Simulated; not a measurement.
An input meant for C₁₀H₂₈Si₁₁, a nanocrystal cut from wurtzite SiC (hydrogen-capped) (charge 0, singlet).

```yaml
crystal:
  periodic: [false, false, false]
  atoms:
    - {symbol: Si, position_ang: [-2.348651, -1.351293, -2.648493]}
    - {symbol: C, position_ang: [-2.306291, -1.329992, -0.744899]}
    - {symbol: Si, position_ang: [0.835155, -3.128380, -0.134235]}
    - {symbol: C, position_ang: [0.779334, -3.127668, 1.768499]}
    - {symbol: Si, position_ang: [0.762184, -1.357174, -2.679110]}
    - {symbol: C, position_ang: [-0.794290, -0.454932, -3.286610]}
    - {symbol: C, position_ang: [0.792815, -1.336787, -0.775469]}
    - {symbol: Si, position_ang: [-0.760245, -0.438653, -0.110639]}
    - {symbol: Si, position_ang: [0.798496, -1.355860, 2.439226]}
    - {symbol: C, position_ang: [-0.723415, -0.419417, 1.802020]}
    - {symbol: Si, position_ang: [-0.794935, 1.343227, -2.676499]}
    - {symbol: C, position_ang: [-0.761020, 1.356425, -0.772860]}
    - {symbol: Si, position_ang: [-2.290426, 2.288756, -0.129158]}
    - {symbol: Si, position_ang: [-0.772398, 1.365914, 2.441828]}
    - {symbol: C, position_ang: [-2.316914, 2.236170, 1.773481]}
    - {symbol: Si, position_ang: [2.347423, -0.438442, -0.124712]}
    - {symbol: C, position_ang: [2.325656, -0.428325, 1.792351]}
    - {symbol: C, position_ang: [2.328502, 1.344226, -0.762936]}
    - {symbol: Si, position_ang: [0.795167, 2.251847, -0.121969]}
    - {symbol: Si, position_ang: [2.329193, 1.341671, 2.476958]}
    - {symbol: C, position_ang: [0.794263, 2.225180, 1.795056]}
    - {symbol: H, position_ang: [-2.361606, -2.768400, -3.162467]}
    - {symbol: H, position_ang: [-3.581583, -0.649828, -3.158773]}
    - {symbol: H, position_ang: [-2.317214, -2.368773, -0.352864]}
    - {symbol: H, position_ang: [-3.210750, -0.820932, -0.350315]}
    - {symbol: H, position_ang: [-0.330952, -3.902471, -0.697811]}
    - {symbol: H, position_ang: [2.098232, -3.791245, -0.623700]}
    - {symbol: H, position_ang: [-0.138503, -3.641519, 2.125853]}
    - {symbol: H, position_ang: [1.644940, -3.691398, 2.176505]}
    - {symbol: H, position_ang: [0.754283, -2.782510, -3.178306]}
    - {symbol: H, position_ang: [1.997639, -0.698625, -3.245493]}
    - {symbol: H, position_ang: [-0.800279, -0.457335, -4.399254]}
    - {symbol: H, position_ang: [0.806556, -1.371955, 3.949059]}
    - {symbol: H, position_ang: [-1.635067, -0.945864, 2.164652]}
    - {symbol: H, position_ang: [-2.032584, 2.051372, -3.174056]}
    - {symbol: H, position_ang: [0.393773, 2.083285, -3.242295]}
    - {symbol: H, position_ang: [-3.544590, 1.668140, -0.693554]}
    - {symbol: H, position_ang: [-2.231897, 3.715056, -0.615564]}
    - {symbol: H, position_ang: [-0.781141, 1.378853, 3.951683]}
    - {symbol: H, position_ang: [-3.220436, 1.697039, 2.130101]}
    - {symbol: H, position_ang: [-2.372683, 3.266814, 2.183583]}
    - {symbol: H, position_ang: [3.575218, -1.174566, -0.602346]}
    - {symbol: H, position_ang: [3.235425, -0.951934, 2.161135]}
    - {symbol: H, position_ang: [2.337420, 1.350595, -1.873093]}
    - {symbol: H, position_ang: [3.246272, 1.873374, -0.427418]}
    - {symbol: H, position_ang: [0.772093, 3.683906, -0.597528]}
    - {symbol: H, position_ang: [2.290954, 1.318016, 3.985755]}
    - {symbol: H, position_ang: [3.590472, 2.070063, 2.079350]}
    - {symbol: H, position_ang: [0.796394, 3.274340, 2.165342]}
basis:
  gaussian: {orbitals: 6-31G}
magnetization: {spin_polarized: true, initial_magnetization: 0}
hamiltonian: {xc: {name: HF}}
correlation: {active_space: {window: {electrons: 3, orbitals: 2}}}
scf: {omitted_lower_state_checks: [starts]}
output: {forces: true}
```

```sh
$ dft run in.yaml --threads 2 --pin off --events-out ev --progress --plain --max-ram 32768MiB --backend cuda --devices 0, --max-vram 18GiB
```

Output, abridged:

```
Error: invalid value for `correlation.active_space`: it starts from restricted Hartree–Fock orbitals; set hamiltonian.xc: hf without magnetization.spin_polarized
```

Run time: the run behind this (49 atoms in its input) lasted 0.1 s of wall time on one NVIDIA H100 GPU, with 2 threads of AMD EPYC 7R13. The host and GPU were shared, so the time is rough. The program was a development build.
